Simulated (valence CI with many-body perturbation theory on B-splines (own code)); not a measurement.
**Pa60+: electric-dipole lines**

Method: relativistic CI+MBPT: three valence electrons over a frozen Dirac-Fock core [Ar] 3d10, a basis of 11 s, 11 p, 9 d, 7 f, 5 g, 2 h, 1 i functions for each j, with the one-electron correlation potential Σ1 (screened to all orders), the two-electron term Σ2, the three-electron term Σ3, Breit, model QED; selected single and double excitations, second order for the rest (own B-spline code, finite nucleus).

No measured spectrum was set against this ion. As an estimate, large intervals hold to a few tenths of a per cent, small ones and those within an open d or f shell to about a per cent.

Lines 201 to 250 of 274 in falling wavelength, among levels below 87.934 Ry, chosen from the strongest by gf and those to the six lowest levels. Wavelengths and rates use the calculated energies. Electric multipoles are in the length gauge, E1 and E2 with the static RPA response of the core. Weak lines are less certain than strong ones. Lines between different terms over intervals too small for the method are left out, as are lines whose strength nearly cancels. The highest levels of a list are the least certain.

Levels are named by their leading jj configuration (3d3/2^4 stands for four electrons in 3d with j = 3/2), which in mixed levels can hold well under half, so a name can repeat and another be missing. Letters in brackets count levels of one name in rising energy.

| λ vac (Å) | Upper | Lower | A (s⁻¹) | S (a.u.) |
| --- | --- | --- | --- | --- |
| 23.82 | (4s 4p1/2 4d3/2) J=1/2 | (4s 4p1/2^2) J=1/2 | 5.38e+12 | 7.18e-02 |
| 23.80 | (4p1/2 4p3/2 4d3/2) J=1/2 [b] | (4p1/2^2 4p3/2) J=3/2 | 4.69e+12 | 6.24e-02 |
| 23.74 | (4s^2 4d3/2) J=3/2 | (4s^2 4p1/2) J=1/2 | 5.66e+12 | 1.49e-01 |
| 23.73 | (4s 4p3/2 4d3/2) J=3/2 [a] | (4s 4p1/2 4p3/2) J=3/2 [a] | 3.44e+12 | 9.08e-02 |
| 23.72 | (4s 4p3/2 4d3/2) J=1/2 [a] | (4s 4p1/2 4p3/2) J=3/2 [a] | 3.75e+12 | 4.95e-02 |
| 23.72 | (4s 4p3/2 4d3/2) J=1/2 [b] | (4s 4p1/2 4p3/2) J=1/2 | 4.23e+12 | 5.57e-02 |
| 23.71 | (4s 4p3/2 4d3/2) J=5/2 [a] | (4s 4p1/2 4p3/2) J=3/2 [a] | 1.86e+12 | 7.36e-02 |
| 23.68 | (4s 4p1/2 4d3/2) J=3/2 [b] | (4s 4p1/2^2) J=1/2 | 6.23e+12 | 1.63e-01 |
| 23.63 | (4s 4p3/2 4d3/2) J=5/2 [b] | (4s 4p1/2 4p3/2) J=3/2 [b] | 3.26e+12 | 1.27e-01 |
| 23.61 | (4s 4p3/2 4d3/2) J=1/2 [b] | (4s 4p1/2 4p3/2) J=3/2 [b] | 2.87e+11 | 3.73e-03 |
| 23.44 | (4s 4d3/2^2) J=5/2 | (4s 4p1/2 4d3/2) J=5/2 | 3.95e+12 | 1.50e-01 |
| 23.33 | (4s 4d3/2^2) J=3/2 | (4s 4p1/2 4d3/2) J=3/2 [a] | 3.98e+12 | 9.98e-02 |
| 23.29 | (4s 4p3/2 4d3/2) J=3/2 [b] | (4s 4p1/2 4p3/2) J=5/2 | 1.19e+10 | 2.98e-04 |
| 22.95 | (4s 4p3/2 4d3/2) J=5/2 [b] | (4s 4p1/2 4p3/2) J=5/2 | 1.15e+11 | 4.13e-03 |
| 22.79 | (4s 4p3/2 4d3/2) J=3/2 [b] | (4s 4p1/2 4p3/2) J=3/2 [a] | 3.64e+10 | 8.49e-04 |
| 22.46 | (4s 4p3/2 4d3/2) J=5/2 [b] | (4s 4p1/2 4p3/2) J=3/2 [a] | 2.72e+09 | 9.10e-05 |
| 22.26 | (4s 4p3/2 4d5/2) J=5/2 [a] | (4s 4p1/2 4p3/2) J=3/2 [b] | 2.20e+10 | 7.20e-04 |
| 21.93 | (4s 4p3/2 4d5/2) J=3/2 [a] | (4s 4p1/2 4p3/2) J=3/2 [b] | 1.11e+11 | 2.32e-03 |
| 21.65 | (4s 4p3/2 4d5/2) J=5/2 [a] | (4s 4p1/2 4p3/2) J=5/2 | 4.66e+10 | 1.40e-03 |
| 21.56 | (4p1/2^2 4d5/2) J=5/2 | (4s^2 4p3/2) J=3/2 | 4.48e+07 | 1.33e-06 |
| 21.38 | (4s 4p3/2 4d5/2) J=7/2 [a] | (4s 4p1/2 4p3/2) J=5/2 | 2.01e+11 | 7.75e-03 |
| 21.35 | (4s 4p3/2 4d5/2) J=1/2 | (4s 4p1/2 4p3/2) J=3/2 [b] | 1.00e+11 | 9.65e-04 |
| 21.34 | (4s 4p3/2 4d5/2) J=3/2 [a] | (4s 4p1/2 4p3/2) J=5/2 | 1.08e+09 | 2.07e-05 |
| 21.27 | (4s 4p1/2 4d5/2) J=3/2 | (4s 4p1/2^2) J=1/2 | 3.01e+11 | 5.71e-03 |
| 21.21 | (4s 4p3/2 4d5/2) J=5/2 [a] | (4s 4p1/2 4p3/2) J=3/2 [a] | 5.00e+08 | 1.41e-05 |
| 21.16 | (4s 4p3/2 4d5/2) J=3/2 [b] | (4s 4p1/2 4p3/2) J=3/2 [b] | 1.39e+08 | 2.59e-06 |
| 21.00 | (4s 4p3/2 4d5/2) J=5/2 [b] | (4s 4p1/2 4p3/2) J=3/2 [b] | 2.91e+10 | 7.99e-04 |
| 20.98 | (4s 4p3/2 4d5/2) J=7/2 [b] | (4s 4p1/2 4p3/2) J=5/2 | 5.80e+09 | 2.12e-04 |
| 20.91 | (4s 4p3/2 4d5/2) J=3/2 [a] | (4s 4p1/2 4p3/2) J=3/2 [a] | 3.35e+10 | 6.04e-04 |
| 20.61 | (4s 4p3/2 4d5/2) J=3/2 [b] | (4s 4p1/2 4p3/2) J=5/2 | 2.34e+10 | 4.05e-04 |
| 20.46 | (4s 4p3/2 4d5/2) J=5/2 [b] | (4s 4p1/2 4p3/2) J=5/2 | 3.40e+10 | 8.62e-04 |
| 20.38 | (4s 4p3/2 4d5/2) J=1/2 | (4s 4p1/2 4p3/2) J=3/2 [a] | 4.16e+09 | 3.48e-05 |
| 20.21 | (4s 4p3/2 4d5/2) J=3/2 [b] | (4s 4p1/2 4p3/2) J=3/2 [a] | 6.84e+09 | 1.11e-04 |
| 20.07 | (4s 4p3/2 4d5/2) J=5/2 [b] | (4s 4p1/2 4p3/2) J=3/2 [a] | 2.71e+10 | 6.49e-04 |
| 19.39 | (4s 4p1/2 4f5/2) J=5/2 [a] | (4s^2 4p3/2) J=3/2 | 1.05e+08 | 2.26e-06 |
| 19.05 | (4p1/2^2 4f5/2) J=5/2 | (4s 4p1/2 4p3/2) J=3/2 [b] | 1.89e+09 | 3.86e-05 |
| 18.95 | (4s 4p1/2 4f5/2) J=5/2 [b] | (4s^2 4p3/2) J=3/2 | 1.00e+09 | 2.02e-05 |
| 18.92 | (4s 4p1/2 4f5/2) J=3/2 | (4s^2 4p3/2) J=3/2 | 2.90e+09 | 3.87e-05 |
| 18.60 | (4p1/2^2 4f5/2) J=5/2 | (4s 4p1/2 4p3/2) J=5/2 | 1.26e+09 | 2.40e-05 |
| 18.37 | (4s 4p1/2 4f7/2) J=5/2 | (4s^2 4p3/2) J=3/2 | 3.44e+08 | 6.30e-06 |
| 18.27 | (4p1/2^2 4f5/2) J=5/2 | (4s 4p1/2 4p3/2) J=3/2 [a] | 7.69e+07 | 1.39e-06 |
| 18.03 | (4p1/2^2 4f7/2) J=7/2 | (4s 4p1/2 4p3/2) J=5/2 | 6.29e+08 | 1.46e-05 |
| 16.70 | (4p1/2 4p3/2^2) J=3/2 | (4s 4p1/2^2) J=1/2 | 9.74e+08 | 8.96e-06 |
| 16.52 | (4s 4p3/2^2) J=1/2 | (4s^2 4p1/2) J=1/2 | 8.90e+09 | 3.96e-05 |
| 16.43 | (4p1/2 4p3/2^2) J=1/2 | (4s 4p1/2^2) J=1/2 | 7.73e+09 | 3.39e-05 |
| 15.71 | (4p1/2 4p3/2 4d3/2) J=5/2 [a] | (4s^2 4p3/2) J=3/2 | 5.83e+07 | 6.70e-07 |
| 15.65 | (4p1/2 4p3/2 4d3/2) J=3/2 [a] | (4s^2 4p3/2) J=3/2 | 7.46e+07 | 5.65e-07 |
| 15.64 | (4p1/2 4p3/2 4d3/2) J=1/2 [a] | (4s^2 4p3/2) J=3/2 | 7.67e+06 | 2.90e-08 |
| 15.48 | (4s 4p3/2 4d3/2) J=3/2 [a] | (4s 4p1/2^2) J=1/2 | 2.88e+08 | 2.11e-06 |
| 15.47 | (4s 4p3/2 4d3/2) J=1/2 [a] | (4s 4p1/2^2) J=1/2 | 1.40e+08 | 5.14e-07 |

Time and hardware: the calculation behind this took 1.8 min on one thread of Arm Neoverse V1. The host was shared, so the time is rough.
